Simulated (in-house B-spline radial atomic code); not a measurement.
# Ionising Db with different functionals

Computed with a radial B-spline atomic code at the basis-set limit: four-component Dirac-Coulomb Hamiltonian, Fermi nucleus of rms radius 5.95995 fm, spin-restricted, spherical fractional occupations for the functionals. The ionisation energy is the difference of two self-consistent energies, [Rn] 5f14 6d3 7s2 → [Rn] 5f14 6d2 7s2, without Breit or QED terms; ε is the level of the shell that loses the electron (mean over j). The electron is taken from both j subshells in proportion to 2j + 1, so the result is a j average, not the step between ground levels.

Hybrids are left out here: with spherical fractional occupations of an open shell their exact exchange keeps a self-interaction that integer-occupation calculations don't have.

```tsv
method	rung	ΔSCF (eV)	-ε(6d) (eV)
LDA VWN5	LDA	6.93	3.20
relativistic LDA	LDA	6.97	3.22
LDA PW92	LDA	6.93	3.20
LDA exchange-only	LDA	5.80	2.19
PBE	GGA	6.68	2.99
PBEsol	GGA	6.73	3.02
BLYP	GGA	6.57	2.87
RPBE	GGA	6.61	2.94
PW91	GGA	6.75	3.05
BP86	GGA	6.83	3.13
AM05	GGA	6.69	2.97
OLYP	GGA	6.48	2.79
```

(1) How do they compare with the NIST value?

Results:

(1) NIST lists 6.8 eV ± 0.5 (tabulated theory, ground level to ground level). Errors run from -1.00 to +0.17 eV; all lie within about twice that uncertainty, so the table can't rank the methods.

Run times: 11 timed runs behind this took 5.3 to 5.8 s of wall time each (median 5.5 s), on one thread (processor not recorded).
